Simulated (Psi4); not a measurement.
C$_{7}$H$_{7}$, charge +1, singlet, the bicyclic norbornadien-2-yl cation (a vinyl cation, not the more stable isomers tropylium or benzyl), geometry from GFN2-xTB (a state made from the parent by changing its charge).

Input for Psi4:
```
memory 2 GB

molecule {
1 1
C     1.00775667   -0.50718919    0.64955833
C     1.57459594   -0.20790200   -0.44432636
C     0.28616887    0.67068807   -0.79474625
C    -0.86067672   -0.30333945   -1.09620792
C    -1.20690326   -0.89185840    0.03565808
C    -0.32488913   -0.28032693    1.14656518
C    -0.22362313    1.17909873    0.59808695
H     2.45556630   -0.34108755   -1.02824420
H     0.55776112    1.41929589   -1.53534718
H    -1.28266768   -0.41423195   -2.07663360
H    -1.95628694   -1.63288285    0.22907774
H    -0.58026956   -0.46558062    2.18081297
H     0.48561711    1.81115741    1.12981011
H    -1.19429584    1.66830475    0.53299621
}

set {
  basis 6-31g**
  freeze_core true
  mp2_type conv
  scf_type pk
  puream true
  d_convergence 1e-8
}

energy('mp2')
print_variables()
```

Task: What does this run give for the total energy, nuclear repulsion energy, number of basis functions?

Result: 
The total energy comes out as -269.6315 Eh and the nuclear repulsion energy comes out as 280.7485 Eh. The number of basis functions is 133.

Task: Roughly what does it cost on one core?

Result: very roughly 30 core-seconds.
